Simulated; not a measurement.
Gas-phase electronic energies from the program, PBE0-D4/def2-TZVP geometries. CCSD(T)/CBS adds triple-zeta CCSD(T) − MP2 to the extrapolated MP2 energy (def2 sets, frozen cores). This one scheme is used for every species. Functionals use def2-TZVPP. B3LYP here is the variant with VWN-RPA as its local correlation; programs differ in this. One conformer a species, not always the lowest.

`CC(=O)O[SiH2]F` + `O=CO` → `O=CO[SiH2]F` + `CC(=O)O`  (ligand exchange at the Si–O bond)

`CC(=O)O[SiH2]F`:

Z-matrix (Å, degrees):
```
C
C 1 1.490
H 1 1.092 2 109.5
H 1 1.092 2 109.5 3 -117.2
H 1 1.087 2 110.0 3 121.4
O 2 1.208 1 125.8 3 -121.0
O 2 1.338 1 114.0 3 58.9
Si 7 1.688 2 112.2 1 -180.0
F 8 1.592 7 102.3 2 -180.0
H 8 1.472 7 111.2 2 65.3
H 8 1.472 7 111.2 2 -65.3
```

`O=CO`:

Z-matrix (Å, degrees):
```
C
O 1 1.194
O 1 1.335 2 125.1
H 1 1.099 2 125.1 3 -180.0
H 3 0.969 1 107.3 2 0.0
```

`O=CO[SiH2]F`:

```xyz
8

O    -1.071    0.342   -1.546
C    -1.049   -0.638   -0.866
O    -0.271   -0.795    0.216
Si    0.814    0.393    0.675
F     0.020    1.643    1.245
H    -1.661   -1.534   -1.039
H     1.648    0.814   -0.464
H     1.570   -0.224    1.779
```

`CC(=O)O`:

Cartesian coordinates in Å:
```
C 0.458 -0.468 -0.703
C -0.160 0.499 0.256
O -0.094 1.696 0.191
O -0.826 -0.134 1.239
H 1.147 -1.126 -0.170
H -0.317 -1.098 -1.143
H 0.986 0.076 -1.481
H -1.193 0.555 1.810
```

(1) Is it downhill or uphill in electronic energy at CCSD(T)/CBS, and by how much? (Estimate.)

(2) What do these levels give: LDA (SPW92), BLYP-D4, B3LYP-D4, CAM-B3LYP-D4, PBE-QIDH, PBE, PBE0, B3LYP, LC-ωPBE, HF/def2-SVP, CCSD/def2-SVP, SCS-MP2/def2-TZVPP? (Best estimate.)

Largest T1 diagnostic among the species: 0.016.

Answers

(1) Computed: Uphill: ΔE = +0.04 eV.

(2) The calculation gave: LDA (SPW92) 0.08, BLYP-D4 0.03, B3LYP-D4 0.03, CAM-B3LYP-D4 0.03, PBE-QIDH 0.05, PBE 0.05, PBE0 0.04, B3LYP 0.01, LC-ωPBE 0.05, HF/def2-SVP -0.01, CCSD/def2-SVP 0.01, SCS-MP2/def2-TZVPP 0.03 eV.

Leaving LDA and LC-ωPBE aside and taking each functional with its dispersion term where it has one, the values, not all of them listed here, spread over 0.03 eV, from B2PLYP to PBE-D4. LDA lies +0.04 eV from PBE without D4. In def2-TZVPP, CCSD(T) changes the Hartree–Fock value by +0.05 eV (the triples alone add +0.01 eV) and MP2 changes it by +0.05 eV.

Wall-clock times of runs on species here (5 to 11 atoms): BLYP-D4/def2-TZVPP single point (4 runs), 0.9 to 3.6 s each; PBE0-D4/def2-TZVPP single point (4 runs), 1.1 to 5.5 s each; CAM-B3LYP-D4/def2-TZVPP single point (4 runs), 1.3 to 6.5 s each; LC-wPBE/def2-TZVPP single point (3 runs), 1.6 to 4.6 s each; PBE0-D4/def2-TZVP relaxation (4 runs), 11 to 55 s each; PBE0-D4/def2-TZVP vibrational analysis (4 runs), 43 s to 4.9 min each. They ran on 2 to 4 threads of various AMD EPYC and Arm Neoverse processors (where recorded). Some hosts were shared with other jobs. The program was a development build.
